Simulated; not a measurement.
Reactions of C2H4SeSi, SMILES `C#C[Se][SiH3]`.

Computed with an electronic-structure code on PBE0-D4/def2-TZVP structures; ΔE is electronic, products minus reactants. CBS: MP2 limit from def2 TZ/QZ plus the TZ coupled-cluster correction, frozen cores. This one scheme is used for every species. DFT in def2-TZVPP. B3LYP here is the variant with VWN-RPA as its local correlation; programs differ in this. Elements past krypton have def2 core potentials. For Ga, In, Se, Sn outer-core shells are correlated without core-valence functions, which leaves a few kJ/mol of doubt a bond. Scalar relativity is left out up to krypton. Each species was taken in one conformer, which may not be the lowest.

```
                                                                         reaction  r2SCAN-D4 (eV)  B2PLYP (eV)  ωB97X-V (eV)  B3LYP-D4 (eV)  CCSD(T)/CBS(def2) (eV)
  `C#C[Se][SiH3]` + `[CH3][SnH2][CH3]` → `C#[C][SnH]([CH3])[CH3]` + `[SiH3][SeH]`           -0.59        -0.63         -0.63          -0.57                   -0.71
                        `C#C[Se][SiH3]` + `CC[Se]C` → `CC[Se][SiH3]` + `C#C[Se]C`           -0.06        -0.04         -0.03          -0.05                   -0.04
                       `C#C[Se][SiH3]` + `C=CC=S` → `C=C([SiH3])C=S` + `C#C[SeH]`            0.87         0.85          0.80           0.83                    0.83
       `C#C[Se][SiH3]` + `O[Si](Cl)(Cl)Cl` → `[SiH3]O[Si](Cl)(Cl)Cl` + `C#C[SeH]`           -0.38        -0.46         -0.44          -0.47                   -0.42
                    `C#C[Se][SiH3]` + `FBB[SiH3]` → `C#C[Se]BF` + `[SiH3]B[SiH3]`           -0.12        -0.08         -0.06          -0.07                   -0.09
                       `C#C[Se][SiH3]` + `O[SiH3]` → `[SiH3]O[SiH3]` + `C#C[SeH]`           -0.38        -0.46         -0.43          -0.45                   -0.40
                   `C#C[Se][SiH3]` + `[Cl][GaH2]` → `[SiH3][Se][GaH][Cl]` + `C#C`           -1.54        -1.52         -1.50          -1.52                   -1.62
`C#C[Se][SiH3]` + `C[CH2][Al]([OH])[F]` → `[OH][Al]([F])[CH2][SiH3]` + `C#C[Se]C`            0.30         0.31          0.32           0.33                    0.32
      `C#C[Se][SiH3]` + `[OH][In]([F])[F]` → `[F][In]([F])[O][SiH3]` + `C#C[SeH]`           -0.28        -0.37         -0.34          -0.32                   -0.33
                                `C#C[Se][SiH3]` + CH₃NH₂ → `NC[Se][SiH3]` + `C#C`            0.00         0.03         -0.02           0.00                   -0.05
```

Largest T1 diagnostic: 0.018, for `[OH][In]([F])[F]`.

Wall-clock times of runs on species here (4 to 13 atoms): PBE0-D4/def2-TZVPP single point (26 runs), 0.4 to 8.1 s each on 2 to 4 threads, plus one NVIDIA H100 GPU for 2 of the runs; r2SCAN-D4/def2-TZVPP single point (26 runs), 0.65 to 9 s each on 2 to 4 threads, plus one NVIDIA H100 GPU for 2 of the runs; PBE0-D4/def2-TZVP relaxation (26 runs), 2.4 s to 1.8 min each on 2 to 4 threads, plus one NVIDIA H100 GPU for 3 of the runs; PBE0-D4/def2-TZVP vibrational analysis (22 runs), 6 s to 3.2 min each on 2 to 4 threads, plus one NVIDIA H100 GPU for one of the runs. They ran on various AMD EPYC, Arm Neoverse and Intel Xeon processors (where recorded). Some hosts and some GPUs were shared, and the program was a development build.
